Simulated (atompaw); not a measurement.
**Cutoff test, lawrencium, PAW (atompaw)**

* Element: lawrencium (Lr)
* Generator: atompaw 4.2.0.5
* Type: PAW
* Functional: PBE
* Relativity: scalar-relativistic
* Frozen core: [Xe] 4f14 5d10
* Valence charge: 25
* Reference configuration: 5f14 6s2 6p6 6d0 7s2 7p0.5 (charge +0.5)
* Partial waves: 6s (bound): rc 1.50 bohr; 7s (bound): rc 1.85 bohr; 6p (bound): rc 2.05 bohr; 7p (bound): rc 3.00 bohr; 6d (bound, empty): rc 3.00 bohr; 6d channel at 2.45 Ry: rc 3.00 bohr; 5f (bound): rc 0.90 bohr; 5f channel at 1.5 Ry: rc 0.90 bohr
* Local potential: bessel scheme, radius 2.20 bohr
* Core correction: smooth core density matched at 2.65 bohr
* Augmentation charge: sinc compensation charge, radius 2.60 bohr; PAW radius 3.00 bohr; waves and projectors: modrrkj vanderbiltortho

The pseudo-atom Hamiltonian at the reference potential is diagonalised in spherical Bessel functions j_l(qr) that vanish at 20 bohr, with q² up to the cutoff. All-electron valence levels (Ry): 6s -5.6017, 7s -0.6549, 6p -2.5629, 7p -0.2819, 6d -0.3929, 5f -1.2383.

Question: How do the lowest levels (Ry) of each channel move with the cutoff, and are there ghosts?

Answer:

```
cutoff (Ry)     s #1     s #2     s #3     p #1     p #2     p #3     d #1     d #2     f #1  Σ f·Δε (mRy)
          8  -5.4822  -0.6293  -0.1309  -2.3016  -0.2763  -0.0551  -0.3915  -0.0551   0.0060       19280.2
         15  -5.5993  -0.6545  -0.1353  -2.5614  -0.2818  -0.0563  -0.3927  -0.0553   0.0059       17433.2
         25  -5.6009  -0.6548  -0.1353  -2.5626  -0.2819  -0.0564  -0.3929  -0.0553   0.0059       17422.3
         35  -5.6015  -0.6549  -0.1353  -2.5629  -0.2819  -0.0564  -0.3929  -0.0553   0.0058       17418.2
         50  -5.6016  -0.6549  -0.1353  -2.5629  -0.2819  -0.0564  -0.3929  -0.0553   0.0051       17406.9
         70  -5.6016  -0.6549  -0.1353  -2.5629  -0.2819  -0.0564  -0.3929  -0.0553  -0.7006        7527.0
        100  -5.6017  -0.6549  -0.1353  -2.5629  -0.2819  -0.0564  -0.3929  -0.0553  -1.1777         847.4
        140  -5.6017  -0.6549  -0.1353  -2.5629  -0.2819  -0.0564  -0.3929  -0.0553  -1.2350          45.2
        180  -5.6017  -0.6549  -0.1353  -2.5629  -0.2819  -0.0564  -0.3929  -0.0553  -1.2377           7.3
        260  -5.6017  -0.6549  -0.1353  -2.5629  -0.2819  -0.0564  -0.3929  -0.0553  -1.2381           2.9
        400  -5.6017  -0.6549  -0.1353  -2.5629  -0.2819  -0.0564  -0.3929  -0.0553  -1.2383           0.0
```

Result: no extra level below or beside the all-electron valence levels (s, p, d, f tested); 10 mRy is reached at 160 Ry and 1 mRy at over 300 Ry.

The atompaw run behind this took 11 s (wall time) on one thread (processor not recorded).
